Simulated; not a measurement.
**Nudged elastic band run: CH$_{6}$NSbSi**

Input:

```yaml
crystal:
  periodic: [false, false, false]
  atoms:
    - { symbol: C, position_ang: [-1.31671, 0.258477, -1.165611] }
    - { symbol: "N", position_ang: [-0.853462, -0.863386, -0.786471] }
    - { symbol: Si, position_ang: [0.455651, -1.167369, 0.369222] }
    - { symbol: Sb, position_ang: [1.658663, 0.881447, 1.49254] }
    - { symbol: H, position_ang: [-2.150387, 0.294777, -1.905985] }
    - { symbol: H, position_ang: [-0.94821, 1.25667, -0.809819] }
    - { symbol: H, position_ang: [1.486906, -1.981146, -0.36522] }
    - { symbol: H, position_ang: [-0.132031, -2.028878, 1.454428] }
    - { symbol: H, position_ang: [0.117402, 1.632865, 1.774514] }
    - { symbol: H, position_ang: [1.765479, 1.665343, -0.054598] }
basis:
  gaussian: { orbitals: def2-SVP }
hamiltonian:
  xc: pbe
neb:
  order_check: false
  images: 9
  f_tol: 0.05
  max_iterations: 40
  final_atoms:
    - { symbol: C, position_ang: [-1.72010175, -0.1316545, -1.47637731] }
    - { symbol: "N", position_ang: [-0.47165347, -0.07692699, -1.22582891] }
    - { symbol: Si, position_ang: [0.29248111, -0.55858399, 0.29724703] }
    - { symbol: Sb, position_ang: [1.2459396, 1.62349617, 1.36104894] }
    - { symbol: H, position_ang: [-2.1106593, 0.2190279, -2.46114979] }
    - { symbol: H, position_ang: [-2.50280878, -0.51617586, -0.76924505] }
    - { symbol: H, position_ang: [1.38006095, -1.53490995, -0.04647722] }
    - { symbol: H, position_ang: [-0.67101824, -1.20615402, 1.27611878] }
    - { symbol: H, position_ang: [1.94632568, 0.66097368, 2.62611424] }
    - { symbol: H, position_ang: [2.69473519, 1.46970755, 0.4215493] }
  initial_path:
    images:
      - { positions_ang: [[-1.31671, 0.258477, -1.165611], [-0.853462, -0.863386, -0.786471], [0.455651, -1.167369, 0.369222], [1.658663, 0.881447, 1.49254], [-2.150387, 0.294777, -1.905985], [-0.94821, 1.25667, -0.809819], [1.486906, -1.981146, -0.36522], [-0.132031, -2.028878, 1.454428], [0.117402, 1.632865, 1.774514], [1.765479, 1.665343, -0.054598]] }
      - { positions_ang: [[-1.35465377, 0.22681051, -1.16606097], [-0.78543191, -0.81132521, -0.8726777], [0.44991626, -1.11796717, 0.34090252], [1.62986644, 0.95626377, 1.41238991], [-2.14449382, 0.29631373, -1.94662701], [-1.13834679, 1.12821058, -0.70004291], [1.50525988, -1.95271677, -0.31056496], [-0.17643974, -1.92346954, 1.41710795], [0.12495393, 1.59435105, 1.8779591], [1.97267051, 1.55232906, -0.04938593]] }
      - { positions_ang: [[-1.39259753, 0.19514402, -1.16651094], [-0.71740181, -0.75926442, -0.9588844], [0.44418153, -1.06856533, 0.31258303], [1.60106987, 1.03108053, 1.33223982], [-2.13860065, 0.29785045, -1.98726902], [-1.32848357, 0.99975116, -0.59026682], [1.52361376, -1.92428754, -0.25590991], [-0.22084847, -1.81806108, 1.3797879], [0.13250585, 1.5558371, 1.9814042], [2.17986203, 1.43931511, -0.04417386]] }
      - { positions_ang: [[-1.4305413, 0.16347753, -1.16696091], [-0.64937172, -0.70720363, -1.0450911], [0.43844679, -1.0191635, 0.28426355], [1.57227331, 1.1058973, 1.25208972], [-2.13270747, 0.29938718, -2.02791103], [-1.51862036, 0.87129174, -0.48049073], [1.54196763, -1.89585831, -0.20125487], [-0.26525721, -1.71265262, 1.34246785], [0.14005778, 1.51732315, 2.08484931], [2.38705354, 1.32630117, -0.03896179]] }
      - { positions_ang: [[-1.46848506, 0.13181104, -1.16741088], [-0.58134162, -0.65514284, -1.13129781], [0.43271206, -0.96976167, 0.25594407], [1.54347674, 1.18071406, 1.17193963], [-2.12681429, 0.30092391, -2.06855304], [-1.70875715, 0.74283232, -0.37071464], [1.56032151, -1.86742908, -0.14659982], [-0.30966595, -1.60724416, 1.3051478], [0.1476097, 1.47880919, 2.18829441], [2.59424506, 1.21328722, -0.03374972]] }
      - { positions_ang: [[-1.50642883, 0.10014455, -1.16786085], [-0.51331153, -0.60308205, -1.21750451], [0.42697732, -0.92035983, 0.22762458], [1.51468018, 1.25553083, 1.09178954], [-2.12092111, 0.30246063, -2.10919505], [-1.89889394, 0.6143729, -0.26093856], [1.57867539, -1.83899985, -0.09194478], [-0.35407468, -1.5018357, 1.26782775], [0.15516163, 1.44029524, 2.29173951], [2.80143657, 1.10027328, -0.02853764]] }
      - { positions_ang: [[-1.54916341, 0.05378474, -1.22956414], [-0.50497992, -0.49785103, -1.21916939], [0.40007808, -0.84800466, 0.24154907], [1.46093206, 1.3291239, 1.14564142], [-2.11886875, 0.28577409, -2.179586], [-2.0196769, 0.38826315, -0.36259985], [1.5389525, -1.77818187, -0.08285127], [-0.41746339, -1.44269936, 1.26948596], [0.51339444, 1.28443093, 2.35861446], [2.78009629, 1.17416013, 0.06147974]] }
      - { positions_ang: [[-1.59189799, 0.00742493, -1.29126744], [-0.4966483, -0.39262002, -1.22083427], [0.37317884, -0.77564949, 0.25547356], [1.40718394, 1.40271697, 1.1994933], [-2.11681639, 0.26908754, -2.24997695], [-2.14045987, 0.16215339, -0.46426115], [1.49922961, -1.71736389, -0.07375776], [-0.48085211, -1.38356303, 1.27114416], [0.87162725, 1.12856662, 2.4254894], [2.75875602, 1.24804698, 0.15149713]] }
      - { positions_ang: [[-1.63463258, -0.03893488, -1.35297073], [-0.48831669, -0.28738901, -1.22249915], [0.34627959, -0.70329432, 0.26939805], [1.35343583, 1.47631004, 1.25334518], [-2.11476402, 0.25240099, -2.3203679], [-2.26124284, -0.06395636, -0.56592245], [1.45950673, -1.65654591, -0.06466425], [-0.54424082, -1.32442669, 1.27280237], [1.22986006, 0.97270231, 2.49236435], [2.73741574, 1.32193384, 0.24151452]] }
      - { positions_ang: [[-1.67736716, -0.08529469, -1.41467402], [-0.47998508, -0.182158, -1.22416403], [0.31938035, -0.63093915, 0.28332254], [1.29968771, 1.5499031, 1.30719706], [-2.11271166, 0.23571445, -2.39075884], [-2.38202581, -0.29006611, -0.66758375], [1.41978384, -1.59572793, -0.05557073], [-0.60762953, -1.26529035, 1.27446057], [1.58809287, 0.816838, 2.55923929], [2.71607546, 1.39582069, 0.33153191]] }
      - { positions_ang: [[-1.72010175, -0.1316545, -1.47637731], [-0.47165347, -0.07692699, -1.22582891], [0.29248111, -0.55858399, 0.29724703], [1.2459396, 1.62349617, 1.36104894], [-2.1106593, 0.2190279, -2.46114979], [-2.50280878, -0.51617586, -0.76924505], [1.38006095, -1.53490995, -0.04647722], [-0.67101824, -1.20615402, 1.27611878], [1.94632568, 0.66097368, 2.62611424], [2.69473519, 1.46970755, 0.4215493]] }
```

Command:

```bash
$ dft run input.yaml --threads 2 --pin off --max-ram 3072MiB --backend cpu --events-out ev --progress --plain --runs-dir out
```

Output, in part (warnings, iteration lines, the closing report on the highest movable image, with atoms numbered from 0):

```
NEB end point (image 0): max|allowed force component| = 1.253e-2 eV/Å (the criterion of neb.relax_end_points is 1.000e-2)
NEB end point (image 10): max|allowed force component| = 1.489e-2 eV/Å (the criterion of neb.relax_end_points is 1.000e-2)
NEB iter   1: max|band force component| = 1.186e1 eV/Å  barrier→ = 3.9642 eV  barrier← = 3.8972 eV  Δτ_max = 0.2000 Å  (441 SCF iters)
NEB iter   2: max|band force component| = 3.765e0 eV/Å  barrier→ = 2.6692 eV  barrier← = 2.6022 eV  Δτ_max = 0.2000 Å  (309 SCF iters)
NEB iter   3: max|band force component| = 1.907e0 eV/Å  barrier→ = 2.1389 eV  barrier← = 2.0719 eV  Δτ_max = 0.2000 Å  (261 SCF iters)
NEB iter   4: max|band force component| = 1.982e0 eV/Å  barrier→ = 2.0672 eV  barrier← = 2.0002 eV  Δτ_max = 0.1008 Å  (295 SCF iters)
NEB iter   5: max|band force component| = 8.259e-1 eV/Å  barrier→ = 1.7417 eV  barrier← = 1.6747 eV  Δτ_max = 0.1999 Å  (260 SCF iters)
NEB iter   6: max|band force component| = 1.591e0 eV/Å  barrier→ = 1.3235 eV  barrier← = 1.2565 eV  CI = image 5  Δτ_max = 0.2000 Å  (275 SCF iters)
NEB iter   7: max|band force component| = 7.123e-1 eV/Å  barrier→ = 1.5930 eV  barrier← = 1.5260 eV  CI = image 5  Δτ_max = 0.1718 Å  (270 SCF iters)
NEB iter   8: max|band force component| = 3.519e-1 eV/Å  barrier→ = 1.5652 eV  barrier← = 1.4982 eV  CI = image 5  Δτ_max = 0.1996 Å  (264 SCF iters)
NEB iter   9: max|band force component| = 4.469e-1 eV/Å  barrier→ = 1.5225 eV  barrier← = 1.4555 eV  CI = image 5  Δτ_max = 0.0999 Å  (277 SCF iters)
NEB iter  10: max|band force component| = 3.594e-1 eV/Å  barrier→ = 1.5020 eV  barrier← = 1.4350 eV  CI = image 5  Δτ_max = 0.1010 Å  (263 SCF iters)
NEB iter  11: max|band force component| = 1.019e0 eV/Å  barrier→ = 1.4810 eV  barrier← = 1.4140 eV  CI = image 5  Δτ_max = 0.0505 Å  (264 SCF iters)
NEB iter  12: max|band force component| = 4.412e-1 eV/Å  barrier→ = 1.4702 eV  barrier← = 1.4032 eV  CI = image 5  Δτ_max = 0.1004 Å  (270 SCF iters)
NEB iter  13: max|band force component| = 4.634e-1 eV/Å  barrier→ = 1.4497 eV  barrier← = 1.3827 eV  CI = image 5  Δτ_max = 0.1015 Å  (262 SCF iters)
NEB iter  14: max|band force component| = 1.340e0 eV/Å  barrier→ = 1.4337 eV  barrier← = 1.3667 eV  CI = image 5  Δτ_max = 0.0502 Å  (264 SCF iters)
NEB iter  15: max|band force component| = 3.405e-1 eV/Å  barrier→ = 1.4268 eV  barrier← = 1.3598 eV  CI = image 5  Δτ_max = 0.1001 Å  (268 SCF iters)
NEB iter  16: max|band force component| = 1.740e-1 eV/Å  barrier→ = 1.4196 eV  barrier← = 1.3526 eV  CI = image 5  Δτ_max = 0.1159 Å  (264 SCF iters)
NEB iter  17: max|band force component| = 1.197e-1 eV/Å  barrier→ = 1.4183 eV  barrier← = 1.3513 eV  CI = image 5  Δτ_max = 0.0703 Å  (268 SCF iters)
NEB iter  18: max|band force component| = 1.108e-1 eV/Å  barrier→ = 1.4177 eV  barrier← = 1.3507 eV  CI = image 5  Δτ_max = 0.1273 Å  (274 SCF iters)
NEB iter  19: max|band force component| = 1.646e-1 eV/Å  barrier→ = 1.4175 eV  barrier← = 1.3505 eV  CI = image 5  Δτ_max = 0.0639 Å  (271 SCF iters)
NEB iter  20: max|band force component| = 1.934e-1 eV/Å  barrier→ = 1.4173 eV  barrier← = 1.3503 eV  CI = image 5  Δτ_max = 0.0319 Å  (274 SCF iters)
NEB iter  21: max|band force component| = 7.761e-2 eV/Å  barrier→ = 1.4172 eV  barrier← = 1.3502 eV  CI = image 5  Δτ_max = 0.0493 Å  (262 SCF iters)
NEB iter  22: max|band force component| = 7.155e-2 eV/Å  barrier→ = 1.4171 eV  barrier← = 1.3501 eV  CI = image 5  Δτ_max = 0.0586 Å  (245 SCF iters)
NEB iter  23: max|band force component| = 6.741e-2 eV/Å  barrier→ = 1.4171 eV  barrier← = 1.3501 eV  CI = image 5  Δτ_max = 0.0638 Å  (233 SCF iters)
NEB iter  24: max|band force component| = 7.540e-2 eV/Å  barrier→ = 1.4170 eV  barrier← = 1.3501 eV  CI = image 5  Δτ_max = 0.0642 Å  (243 SCF iters)
NEB iter  25: max|band force component| = 7.294e-2 eV/Å  barrier→ = 1.4170 eV  barrier← = 1.3500 eV  CI = image 5  Δτ_max = 0.0432 Å  (234 SCF iters)
NEB iter  26: max|band force component| = 5.141e-2 eV/Å  barrier→ = 1.4170 eV  barrier← = 1.3500 eV  CI = image 5  Δτ_max = 0.0441 Å  (239 SCF iters)
NEB iter  27: max|band force component| = 2.672e-2 eV/Å  barrier→ = 1.4170 eV  barrier← = 1.3500 eV  CI = image 5  Δτ_max = 0.0000 Å  (492 SCF iters)
Total energy: -17025.86204020 eV, -625.6888894337 hartree
Atom 0 at    -1.566335     0.088581    -1.344013 Å, force     0.000762     0.001040     0.000116 eV/Å
Atom 1 at    -1.018729    -0.973248    -0.908502 Å, force    -0.001844    -0.000742    -0.000999 eV/Å
Atom 2 at     0.316322    -1.132943     0.229861 Å, force     0.000490     0.000036     0.001414 eV/Å
Atom 3 at     1.319399     0.984891     1.151832 Å, force     0.000184     0.000341    -0.000155 eV/Å
Atom 4 at    -2.410681     0.024807    -2.068469 Å, force     0.000039    -0.000328    -0.000161 eV/Å
Atom 5 at    -1.246734     1.119867    -1.038539 Å, force     0.000066    -0.000015    -0.000031 eV/Å
Atom 6 at     1.422067    -1.841555    -0.491116 Å, force     0.000200    -0.000127    -0.000309 eV/Å
Atom 7 at    -0.204684    -1.898968     1.407347 Å, force     0.000302    -0.000071     0.000040 eV/Å
Atom 8 at     0.843314     1.759445     2.572681 Å, force    -0.000213    -0.000218     0.000376 eV/Å
Atom 9 at     2.629362     1.817923     0.491918 Å, force     0.000015     0.000085    -0.000290 eV/Å
Dipole moment:    -0.155941     0.112776    -0.129669 e Å
```

The forces met the threshold. The profile has 2 maxima (images 5, 9) with wells between them (image 7): this band takes more than one step, which may be the mechanism or a detour left from its start path. A structure lower than the last end lies on the path between it and the top, so the climb from that side starts below the end, which may itself be a saddle point or a shallow side well. Neighbouring images differ by up to 1.3 eV, so the band resolves the path poorly. A vibrational analysis at the climbing image gives one clearly imaginary mode, 654i cm⁻¹: a first-order saddle point.

Final band (atoms are numbered from 1 in the order of the input):

```json
{"image": "0", "path coordinate (Å)": "0.00", "energy (kcal/mol)": "0.0", "height of Sb4 over the plane of its neighbours (Å)": "-1.11"}
{"image": "1", "path coordinate (Å)": "0.45", "energy (kcal/mol)": "0.4", "height of Sb4 over the plane of its neighbours (Å)": "-1.08"}
{"image": "2", "path coordinate (Å)": "0.90", "energy (kcal/mol)": "1.5", "height of Sb4 over the plane of its neighbours (Å)": "-1.03"}
{"image": "3", "path coordinate (Å)": "1.35", "energy (kcal/mol)": "4.4", "height of Sb4 over the plane of its neighbours (Å)": "-0.88"}
{"image": "4", "path coordinate (Å)": "1.80", "energy (kcal/mol)": "17.5", "height of Sb4 over the plane of its neighbours (Å)": "-0.48"}
{"image": "5", "path coordinate (Å)": "2.25", "energy (kcal/mol)": "32.7", "height of Sb4 over the plane of its neighbours (Å)": "0.03"}
{"image": "6", "path coordinate (Å)": "3.31", "energy (kcal/mol)": "2.6", "height of Sb4 over the plane of its neighbours (Å)": "1.02"}
{"image": "7", "path coordinate (Å)": "4.36", "energy (kcal/mol)": "1.3", "height of Sb4 over the plane of its neighbours (Å)": "1.12"}
{"image": "8", "path coordinate (Å)": "5.42", "energy (kcal/mol)": "2.3", "height of Sb4 over the plane of its neighbours (Å)": "1.12"}
{"image": "9", "path coordinate (Å)": "6.48", "energy (kcal/mol)": "2.4", "height of Sb4 over the plane of its neighbours (Å)": "1.10"}
{"image": "10", "path coordinate (Å)": "7.54", "energy (kcal/mol)": "1.5", "height of Sb4 over the plane of its neighbours (Å)": "1.11"}
```

The run took 12 min on 2 threads of Intel(R) Xeon(R) Platinum 8259CL CPU @ 2.50GHz (Skylake/Cascade Lake), on a shared host, peak memory 0.17 GiB.
